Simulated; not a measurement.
The numbers below are computed, except where a source is named.
Species: Rn3+. Configuration: [Xe] 4f14 5d10 6s1 6p3 6d1 (not the ground configuration).

Code: a radial shooting solver on a logarithmic mesh with Libxc functionals. Model: scalar-relativistic Kohn-Sham, PBE, spin-unpolarised, spherical densities, finite nucleus; Fermi nuclear charge, rms radius 5.6915 fm.

Energy parts (eV):
total: -640661.90
kinetic: 734106.57
electron-nucleus: -1603956.13
Hartree: 240567.24
exchange-correlation: -11379.59

Orbitals (lengths in bohr, moments of r in powers of bohr; r(90%) holds 90 % of the orbital's charge):
1s: occ. 2; eigenvalue (eV) -98588.56; r(90%) 0.0277; <r^4> 2.784e-07; <1/r> 109.2; <r^2> 0.0003153
2s: occ. 2; eigenvalue (eV) -17984.30; r(90%) 0.0985; <r^4> 0.00003936; <1/r> 25.70; <r^2> 0.004753
2p: occ. 6; eigenvalue (eV) -15262.28; r(90%) 0.0947; <r^4> 0.00003375; <1/r> 22.18; <r^2> 0.004119
3s: occ. 2; eigenvalue (eV) -4438.226; r(90%) 0.239; <r^4> 0.001400; <1/r> 9.515; <r^2> 0.03048
3p: occ. 6; eigenvalue (eV) -3668.089; r(90%) 0.248; <r^4> 0.001599; <1/r> 8.506; <r^2> 0.03196
3d: occ. 10; eigenvalue (eV) -2928.411; r(90%) 0.233; <r^4> 0.001228; <1/r> 7.949; <r^2> 0.02651
4s: occ. 2; eigenvalue (eV) -1085.571; r(90%) 0.510; <r^4> 0.02956; <1/r> 4.123; <r^2> 0.1435
4p: occ. 6; eigenvalue (eV) -833.2786; r(90%) 0.552; <r^4> 0.04009; <1/r> 3.680; <r^2> 0.1654
4d: occ. 10; eigenvalue (eV) -555.5478; r(90%) 0.592; <r^4> 0.05222; <1/r> 3.318; <r^2> 0.1831
4f: occ. 14; eigenvalue (eV) -252.8626; r(90%) 0.639; <r^4> 0.07175; <1/r> 2.952; <r^2> 0.1961
5s: occ. 2; eigenvalue (eV) -237.3161; r(90%) 1.09; <r^4> 0.6181; <1/r> 1.791; <r^2> 0.6605
5p: occ. 6; eigenvalue (eV) -163.5828; r(90%) 1.24; <r^4> 1.044; <1/r> 1.546; <r^2> 0.8484
5d: occ. 10; eigenvalue (eV) -81.6310; r(90%) 1.57; <r^4> 2.597; <1/r> 1.233; <r^2> 1.291
6s: occ. 1; eigenvalue (eV) -53.9431; r(90%) 2.49; <r^4> 16.70; <1/r> 0.7411; <r^2> 3.423
6p: occ. 3; eigenvalue (eV) -37.0566; r(90%) 3.03; <r^4> 36.28; <1/r> 0.6028; <r^2> 5.013
6d: occ. 1; eigenvalue (eV) -20.0038; r(90%) 4.32; <r^4> 147.5; <1/r> 0.4232; <r^2> 9.986

The highest occupied level is 6d at -20.004 eV. Summed over all electrons, <r^2> = 54.17 bohr^2, which gives a Langevin (diamagnetic) susceptibility term of -42.9 x 10^-6 cm^3/mol. The density falls to 0.001 e/bohr^3 at r = 4.17 bohr.

Timing: the calculation behind this needed 0.16 s of wall time on one thread (processor not recorded).
